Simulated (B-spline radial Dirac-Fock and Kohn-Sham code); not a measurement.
These are calculated numbers from a radial B-spline solver; the model is multi-electron Dirac-Fock with separately optimised hole states, Breit and Lamb-shift corrections added in first order. Free atoms and ions in their tabulated ground configurations, energies from the vacuum level.

Task: Order these levels by binding energy, lowest first.
A. Pa⁵⁺ 2s
B. Os 2p1/2
C. Tl⁷⁺ 2p3/2
D. Rb²⁺ 1s
E. Sr⁺ 1s
F. Ge³⁺ 1s

Result: F (11149.7 eV), B (12397.1 eV), C (12774.4 eV), D (15227.6 eV), E (16120.1 eV), A (21178.8 eV).
